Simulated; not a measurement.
Consider the formal hydrolysis of the Si–Si bond: `F[SiH]([SiH3])C[SiH3]` + H₂O → `O[SiH](F)C[SiH3]` + SiH₄.

Gas-phase electronic energies from the program, PBE0-D4/def2-TZVP geometries. CCSD(T)/CBS is the MP2 limit (def2-TZVPP, def2-QZVPP) plus CCSD(T) − MP2 in def2-TZVPP, frozen cores. This one scheme is used for every species. Functionals use def2-TZVPP. B3LYP here is the variant with VWN-RPA as its local correlation; programs differ in this. One conformer a species, not always the lowest.

`F[SiH]([SiH3])C[SiH3]`:

Cartesian coordinates in Å:
```
F -2.178 -1.287 -1.153
Si -1.214 -0.179 -0.492
Si -1.136 -0.557 1.823
C 0.462 -0.281 -1.287
Si 1.746 0.866 -0.542
H -1.821 1.148 -0.783
H -0.468 0.595 2.487
H -0.364 -1.793 2.126
H -2.510 -0.697 2.373
H 0.835 -1.308 -1.205
H 0.359 -0.053 -2.354
H 2.072 0.428 0.841
H 1.227 2.259 -0.482
H 2.992 0.857 -1.352
```

H₂O:

Cartesian coordinates in Å:
```
O -0.038 0.255 0.292
H 0.500 0.347 -0.498
H -0.462 -0.601 0.205
```

`O[SiH](F)C[SiH3]`:

Cartesian coordinates in Å:
```
O -1.962 -1.875 -0.232
Si -1.067 -0.564 -0.617
F -0.300 -0.823 -1.998
C 0.220 -0.149 0.647
Si 1.301 1.332 0.241
H -1.518 -2.692 -0.002
H -2.039 0.526 -0.833
H -0.291 0.041 1.598
H 0.872 -1.017 0.801
H 2.155 1.682 1.407
H 0.452 2.507 -0.090
H 2.176 1.031 -0.921
```

SiH₄:

```xyz
5

Si    0.000    0.000    0.000
H     0.952   -0.597    0.970
H    -0.879    0.969    0.702
H    -0.829   -1.073   -0.604
H     0.756    0.701   -1.068
```

```
             level  ΔE (kJ/mol)  difference from CCSD(T)/CBS
            PBE-D4        -99.4                         20.1
           PBE0-D4       -106.0                         13.5
          B3LYP-D4       -120.5                         -1.0
           ωB97X-V       -121.4                         -1.9
           ωB97M-V       -127.3                         -7.8
               PBE       -104.5                         15.0
            r2SCAN       -122.0                         -2.5
              PBE0       -110.9                          8.6
             B3LYP       -128.8                         -9.3
     HF/def2-TZVPP       -150.1                        -30.6
    MP2/def2-TZVPP       -129.6                        -10.1
SCS-MP2/def2-TZVPP       -133.7                        -14.2
    MP2/def2-QZVPP       -127.3                         -7.8
SCS-MP2/def2-QZVPP       -131.4                        -11.9
     MP2/CBS(def2)       -125.1                         -5.6
    CCSD/CBS(def2)       -122.8                         -3.3
       CCSD(T)/CBS       -119.5                            0
```

Largest T1 diagnostic among the species: 0.012.

In def2-TZVPP, CCSD(T) changes the Hartree–Fock value by +26.1 kJ/mol (the triples alone add +3.3 kJ/mol) and MP2 changes it by +20.5 kJ/mol. The D4 term adds +8.3 kJ/mol with B3LYP and +4.9 kJ/mol with PBE0; it sums over pairs of atoms, weighted by their polarisabilities, and B3LYP, whose exchange is more repulsive, gets the larger term.

CCSD(T)/CBS has its own doubt, a few kJ/mol and more with outer-core shells, so smaller differences from it don't rank the levels.

Wall-clock times of runs on species here (3 to 14 atoms): B97M-V/def2-TZVPP single point (2 runs), 0.55 to 2 s each on 2 threads; PBE-D4/def2-TZVPP single point (4 runs), 0.25 to 4.1 s each on 2 to 4 threads, plus one NVIDIA H100 GPU for one of the runs; wB97X-V/def2-TZVPP single point (4 runs), 0.5 to 13 s each on 2 to 4 threads, plus one NVIDIA H100 GPU for one of the runs; wB97M-V/def2-TZVPP single point (4 runs), 0.55 to 21 s each on 2 to 4 threads, plus one NVIDIA H100 GPU for one of the runs; CCSD(T)/def2-QZVPP single point (2 runs), 1.4 to 12 s each on 2 threads; MP2/def2-QZVPP single point (2 runs), 3.8 to 50 s each on 2 to 4 threads, plus one NVIDIA H100 GPU for one of the runs. They ran on AMD EPYC 7R13 or Arm Neoverse V1 (where recorded). Some hosts and some GPUs were shared with other jobs. The program was a development build.
